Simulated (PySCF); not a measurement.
Dimethylselenide, C2H6Se.
SMILES with atom numbers: `[CH3:1][Se:2][CH3:3]` (hydrogens: H4, H5, H6 on C1; H7, H8, H9 on C3)

The closed-shell SCF was solved with PySCF and density fitting under several settings on one GFN2-xTB geometry (grid level 2 and gas phase unless stated).

```
                                              settings  basis functions  SCF cycles      E (Eh)  HOMO (eV)  LUMO (eV)  dipole (D)
                                         PBE0/pcSseg-1              105          10  -2480.7185      -5.96       0.63        1.56
                                   CAM-B3LYP/def2-SVPD              129          10  -2481.0928      -7.32       0.91        1.57
                                       HCTH407/cc-pVDZ               85          11  -2482.6602      -4.77      -0.20        1.34
             PBE/def2-TZVPP, energy threshold 1e-08 Eh              194           9  -2480.9252      -4.84      -0.45        1.50
                      BP86/cc-pVDZ, level shift 0.2 Eh               85          10  -2481.6118      -4.74      -0.18        1.43
PBE0/pcSseg-1, IEF-PCM cyclohexane, level shift 0.3 Eh              105          12  -2480.7204      -6.00       0.66        1.78
```

Question: Estimate the rows for these settings: (1) WP04/def2-SVP, IEF-PCM acetonitrile, energy threshold 1e-06 Eh; (2) KT2/def2-TZVPP.

Answer: 
```csv
settings,basis functions,SCF cycles,E (Eh),HOMO (eV),LUMO (eV),dipole (D)
"WP04/def2-SVP, IEF-PCM acetonitrile, energy threshold 1e-06 Eh",90,7,-2495.4367,-7.05,-1.14,1.79
KT2/def2-TZVPP,194,11,-2492.1520,-4.91,-0.56,1.52
```

Question: Over all rows, what range does the HOMO–LUMO gap span?

Answer: From 4.35 eV (KT2/def2-TZVPP) to 8.23 eV (CAM-B3LYP/def2-SVPD). The functional of the narrowest has no exact exchange, that of the widest range-separated exact exchange.

Cycle counts include a coarse-grid stage where the run had one. KT2 and WP04 were designed for NMR shieldings or shifts; total energies of different functionals aren't comparable. Geometry: GFN2-xTB; no vibrations or thermal averaging.

Wall-clock times with 9 atoms in the input: PBE0/pcSseg-1 NMR shielding (2 runs), 5.2 to 5.4 s each; WP04/def2-SVP NMR shielding, 5.7 s; HCTH407/cc-pVDZ NMR shielding, 8.2 s; BP86/cc-pVDZ indirect spin-spin coupling, 8.6 s; TDDFT CAM-B3LYP/def2-SVPD, 9.4 s; PBE/def2-TZVPP NMR shielding, 17 s; TDDFT KT2/def2-TZVPP, 17 s. They ran on one thread of AMD EPYC 7R32 or Intel Xeon Platinum 8488C (where recorded). Each time covers all that its run computed. Some hosts were shared, so the times are rough.
